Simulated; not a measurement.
Db, 105 electrons, occupied as [Rn] 5f14 6d3 7s2.

Method: scalar-relativistic Kohn-Sham, r2SCAN, spin-polarised, spherical densities, finite nucleus; open shells are filled with parallel spins first (spin-orbit coupling, left out, can overturn this in heavy ions); meta-GGA in the generalised Kohn-Sham scheme; Fermi nuclear charge, rms radius 5.96 fm (estimated from 0.836 A^(1/3) + 0.57 fm); computed with a radial shooting solver on a logarithmic mesh with Libxc functionals.

Energy parts (Ry):
| part | energy |
|---|---|
| total | -78906.3267 |
| kinetic | 99323.6862 |
| electron-nucleus | -205731.4033 |
| Hartree | 28707.9605 |
| exchange-correlation | -1206.5701 |

Orbitals (lengths in bohr, moments of r in powers of bohr; <r^-3> diverges for s and p1/2):
| orbital | occ. | eigenvalue (Ry) | <r^-3> |
|---|---|---|---|
| 1s down | 1 | -11891.71 | - |
| 1s up | 1 | -11891.70 | - |
| 2s up | 1 | -2349.997 | - |
| 2s down | 1 | -2349.992 | - |
| 2p up | 3 | -1841.544 | 85420 |
| 2p down | 3 | -1841.539 | 85420 |
| 3s down | 1 | -618.9930 | - |
| 3s up | 1 | -618.9927 | - |
| 3p down | 3 | -481.5042 | 21900 |
| 3p up | 3 | -481.5040 | 21900 |
| 3d up | 5 | -385.9441 | 2101 |
| 3d down | 5 | -385.9418 | 2101 |
| 4s up | 1 | -170.4106 | - |
| 4s down | 1 | -170.4078 | - |
| 4p up | 3 | -125.6786 | 6172 |
| 4p down | 3 | -125.6766 | 6171 |
| 4d up | 5 | -89.08220 | 553.7 |
| 4d down | 5 | -89.07936 | 553.7 |
| 4f up | 7 | -53.35215 | 128.7 |
| 4f down | 7 | -53.34942 | 128.7 |
| 5s up | 1 | -40.90369 | - |
| 5s down | 1 | -40.89452 | - |
| 5p up | 3 | -26.44033 | 1638 |
| 5p down | 3 | -26.43380 | 1638 |
| 5d up | 5 | -13.55891 | 126.6 |
| 5d down | 5 | -13.55457 | 126.5 |
| 6s up | 1 | -6.27265 | - |
| 6s down | 1 | -6.23382 | - |
| 6p up | 3 | -2.81841 | 259.3 |
| 6p down | 3 | -2.71259 | 269.9 |
| 5f up | 7 | -1.75115 | 17.99 |
| 5f down | 7 | -1.72979 | 18.17 |
| 7s up | 1 | -0.52755 | - |
| 7s down | 1 | -0.40467 | - |
| 6d up | 3 | -0.26602 | 7.577 |
| 6d down | 0 | -0.11106 | 7.168 |

The highest occupied level is 6d up at -3.619 eV. Summed over all electrons, <r^2> = 86.26 bohr^2, which gives a Langevin (diamagnetic) susceptibility term of -68.3 x 10^-6 cm^3/mol. Spin moment in Bohr magnetons: 3. The density falls to 0.001 e/bohr^3 at r = 4.89 bohr. The spin density at the nucleus is 51.8 e/bohr^3 (1s 0.8, 2s -4.7, 3s 2.7, 4s 4.4, 5s 1.4, 6s -92.4, 7s 139.8).

Run time: the run behind this took 0.26 s on one thread (processor not recorded).
